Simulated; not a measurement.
Ionisation ladder of mendelevium, from Md to Md21+. Each ion is in the ground configuration listed by NIST, and IE = E(next ion) - E(this ion). Calculated with a radial shooting solver on a logarithmic mesh with Libxc functionals: Dirac Kohn-Sham, PBE, spin-unpolarised, spherical densities, finite nucleus; open shells fill j = l - 1/2 first; Fermi nuclear charge, rms radius 5.89 fm (estimated from 0.836 A^(1/3) + 0.57 fm).

| species | configuration | E (hartree) | IE, Delta-SCF (eV) | -e(HOMO) (eV) | HOMO | <r> HOMO (bohr) | IE, NIST (eV) | kind | error (eV) |
|---|---|---|---|---|---|---|---|---|---|
| Md | [Rn] 5f13 7s2 | -35811.1764 | 6.815 | 4.094 | 7s1/2 | 3.81 | 6.6 | semi-emp. | +0.235 |
| Md+ | [Rn] 5f13 7s1 | -35810.9260 | 12.766 | 9.669 | 7s1/2 | 3.46 | 12.4 | semi-emp. | +0.366 |
| Md2+ | [Rn] 5f13 | -35810.4569 | 26.587 | 19.116 | 5f7/2 | 1.10 | 24.3 | semi-emp. | +2.287 |
| Md3+ | [Rn] 5f12 | -35809.4798 | 42.632 | 34.351 | 5f7/2 | 1.05 | 40.0 | semi-emp. | +2.632 |
| Md4+ | [Rn] 5f11 | -35807.9131 | 60.089 | 51.146 | 5f7/2 | 1.01 | 54 | theory | +5.989 |
| Md5+ | [Rn] 5f10 | -35805.7049 | 78.749 | 69.232 | 5f7/2 | 0.983 | 76 | theory | +2.749 |
| Md6+ | [Rn] 5f9 | -35802.8109 | 98.476 | 88.444 | 5f7/2 | 0.956 | 96 | theory | +2.476 |
| Md7+ | [Rn] 5f8 | -35799.1920 | 119.17 | 108.67 | 5f7/2 | 0.932 | 115 | theory | +4.1 |
| Md8+ | [Rn] 5f7 | -35794.8126 | 140.76 | 129.59 | 6p3/2 | 1.39 | 144 | theory | -3.1 |
| Md9+ | [Rn] 5f6 | -35789.6398 | 166.32 | 147.54 | 6p3/2 | 1.36 | 162 | theory | +4.3 |
| Md10+ | [Rn] 5f5 | -35783.5275 | 189.80 | 166.11 | 6p3/2 | 1.33 | 187 | theory | +2.8 |
| Md11+ | [Rn] 5f4 | -35776.5525 | 151.13 | 185.24 | 6p3/2 | 1.30 | 215 | theory | -63.9 |
| Md12+ | [Hg] 5f7 6p2 | -35770.9985 | 215.94 | 203.90 | 5f7/2 | 0.877 | 240 | theory | -24.1 |
| Md13+ | [Hg] 5f6 6p2 | -35763.0629 | 252.23 | 231.33 | 5f5/2 | 0.847 | 260 | theory | -7.8 |
| Md14+ | [Hg] 5f6 6p1 | -35753.7935 | 271.81 | 252.87 | 5f5/2 | 0.839 | 282 | theory | -10.2 |
| Md15+ | [Hg] 5f6 | -35743.8048 | 287.83 | 274.79 | 5f5/2 | 0.830 | 307 | theory | -19.2 |
| Md16+ | [Hg] 5f5 | -35733.2273 | 314.35 | 300.98 | 5f5/2 | 0.816 | 334 | theory | -19.7 |
| Md17+ | [Hg] 5f4 | -35721.6752 | 341.52 | 327.83 | 5f5/2 | 0.803 | 360 | theory | -18.5 |
| Md18+ | [Hg] 5f3 | -35709.1246 | 369.32 | 355.32 | 5f5/2 | 0.790 | 386 | theory | -16.7 |
| Md19+ | [Hg] 5f2 | -35695.5524 | 397.73 | 383.42 | 5f5/2 | 0.778 | 412 | theory | -14.3 |
| Md20+ | [Hg] 5f1 | -35680.9362 | 426.73 | 412.13 | 5f5/2 | 0.767 | 438 | theory | -11.3 |
| Md21+ | [Hg] | -35665.2539 | 468.58 | 457.18 | 6s1/2 | 0.994 | 462 | theory | +6.6 |

Reference values: NIST Atomic Spectra Database (exp. = measured, semi-emp. = semi-empirical, theory = theoretical value adopted there). Errors are taken from the NIST values before rounding. The ionisation energy per charge of the ion left behind rises most, in proportion, at Md2+ ([Rn] 5f13), from 6.383 to 8.862 eV. Against the entries that are not theoretical the mean signed error is +5.6 % and the largest +9.4 %. Spin polarisation and multiplet splitting are left out, so open shells lie too high by an amount that depends on their filling. Where the value falls from one ion to the next, the NIST configurations are not the lowest of this model.

Beside tabulated values, note that spin-unpolarised runs miss the spin-polarisation part of the exchange energy of open shells.

Time and hardware: 23 timed runs behind this took 0.15 to 2.8 s of wall time each (median 0.17 s), on one thread (processor not recorded).
